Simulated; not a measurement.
Reactions of `[OH][Al]([F])[CH2][SeH]`.

Calculated with an electronic-structure code (gas phase, PBE0-D4/def2-TZVP geometries, no zero-point term in ΔE). CCSD(T)/CBS adds triple-zeta CCSD(T) − MP2 to the extrapolated MP2 energy (def2 sets, frozen cores). This one scheme is used for every species. DFT in def2-TZVPP. Triplets are unrestricted, without spin–orbit coupling. def2 core potentials past Kr. For Br, Se, Te outer-core shells are correlated without core-valence functions, which leaves a few kJ/mol of doubt a bond. Scalar relativity is left out up to krypton. One conformer a species, not always the lowest. Close contacts that the SMILES don't draw, and that count in the energies: Se···Al 2.74 Å in `[OH][Al]([F])[CH2][SeH]`.

| reaction | PBE-D4 (kJ/mol) | CCSD/CBS(def2) (kJ/mol) | CCSD(T)/CBS(def2) (kJ/mol) |
| --- | --- | --- | --- |
| `[OH][Al]([F])[CH2][SeH]` + HBr → `[OH][Al]([F])[Br]` + `C[SeH]` | -132 | -147 | -143 |
| `[OH][Al]([F])[CH2][SeH]` + HCl → `[OH][Al]([F])[Cl]` + `C[SeH]` | -132 | -146 | -142 |
| `[OH][Al]([F])[CH2][SeH]` + `CC=C=N` → `CC([SeH])=C=N` + `[CH3][Al]([OH])[F]` | -9 | -5 | -5 |
| `[OH][Al]([F])[CH2][SeH]` + NH₃ → `[NH2][Al]([OH])[F]` + `C[SeH]` | -61 | -76 | -72 |
| `[OH][Al]([F])[CH2][SeH]` + CH₃NH₂ → `C[NH][Al]([OH])[F]` + `C[SeH]` | -65 | -78 | -74 |
| `[OH][Al]([F])[CH2][SeH]` + H₂Te → `[OH][Al]([F])[TeH]` + `C[SeH]` | -95 | -103 | -101 |
| `[OH][Al]([F])[CH2][SeH]` + `BO` → `B[O][Al]([OH])[F]` + `C[SeH]` | -96 | -119 | -113 |
| `[OH][Al]([F])[CH2][SeH]` + `FCS` → `FC(S)[SeH]` + `[CH3][Al]([OH])[F]` | 6 | 9 | 9 |
| `[OH][Al]([F])[CH2][SeH]` + `OC=S` → `OC(=S)[SeH]` + `[CH3][Al]([OH])[F]` | -46 | -35 | -36 |
| `[OH][Al]([F])[CH2][SeH]` → `[CH2]` (triplet) + `[OH][Al]([F])[SeH]` | 340 | 312 | 326 |

Largest T1 diagnostic: 0.018, for `OC=S`.

Wall-clock times of runs on species here (2 to 10 atoms): PBE-D4/def2-TZVPP single point (23 runs), 0.25 to 6.1 s each; PBE0-D4/def2-TZVP vibrational analysis (21 runs), 1.5 s to 4.3 min each. They ran on 2 to 4 threads of various AMD EPYC, Arm Neoverse and Intel Xeon processors (where recorded). Some hosts were shared with other jobs. The program was a development build.
